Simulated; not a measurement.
`CC[SiH2]F` + `[CH3]`• → `[CH2]C[SiH2]F`• + CH₄ at 700 K and 1 bar (hydrogen abstraction from a C–H bond).

Computed with an electronic-structure code on PBE0-D4/def2-TZVP structures; ΔE is electronic, products minus reactants. CCSD(T)/CBS adds triple-zeta CCSD(T) − MP2 to the extrapolated MP2 energy (def2 sets, frozen cores). This one scheme is used for every species. No spin–orbit coupling; open shells (•) take unrestricted orbitals. One conformer a species, not always the lowest.

```tsv
species	CCSD(T)/CBS energy (Eh)	H − E (kJ/mol)	S (J/(mol·K))
`CC[SiH2]F`	-469.26003	295.3	427.7
`[CH3]`•	-39.78218	106.9	232.5
`[CH2]C[SiH2]F`•	-468.59001	257.2	432.9
CH₄	-40.46206	145.9	224.0
```

H − E and S are ideal-gas, rigid-rotor, harmonic terms from PBE0-D4/def2-TZVP, for one conformer and one mirror image of each species, with the whole ground term of open shells counted as degenerate. 1 Eh = 2625.50 kJ/mol, R = 8.31446 J/(mol·K).

By hand: ΔE, ΔH, ΔS and ΔG.

ΔE = (-468.59001) + (-40.46206) − (-469.26003) − (-39.78218) = -0.00986 Eh = -25.9 kJ/mol. Δ(H − E) = 257.2 + 145.9 − 295.3 − 106.9 = 0.9, so ΔH = -25.0 kJ/mol. ΔS = 432.9 + 224.0 − 427.7 − 232.5 = -3.3 J/(mol·K). ΔG = -25.0 − 700 × (-3.3)/1000 = -22.7 kJ/mol.

By hand: the equilibrium constant, and the temperature at which ΔG would vanish if ΔH and ΔS stayed fixed.

log₁₀ K = −ΔG/(RT ln 10) = 1.7. ΔG = 0 at ΔH/ΔS = 7576 K, far beyond where these terms or the molecules hold.

The number of gas molecules stays the same, so ΔS is small and ΔH decides. A doubt of 5 kJ/mol in ΔE shifts log₁₀ K by 0.4 here. Other conformers and mirror images would add mixing entropy, several J/(mol·K) or more a flexible species. These are equilibria of isolated gas molecules and say nothing of rates. Largest T1 diagnostic: 0.013 (customary marks: 0.02 for closed shells, 0.045 for open ones).

Wall times of runs on species here (4 to 11 atoms): PBE0-D4/def2-TZVP relaxation (4 runs), 0.85 to 31 s each on 2 to 4 threads, plus one NVIDIA H100 GPU for one of the runs; PBE0-D4/def2-TZVP vibrational analysis (4 runs), 1.7 s to 2.8 min each on 2 to 4 threads, plus one NVIDIA H100 GPU for one of the runs. They ran on AMD EPYC 7R13 or Arm Neoverse N1 (where recorded). Some hosts and some GPUs were shared with other jobs. The program was a development build.
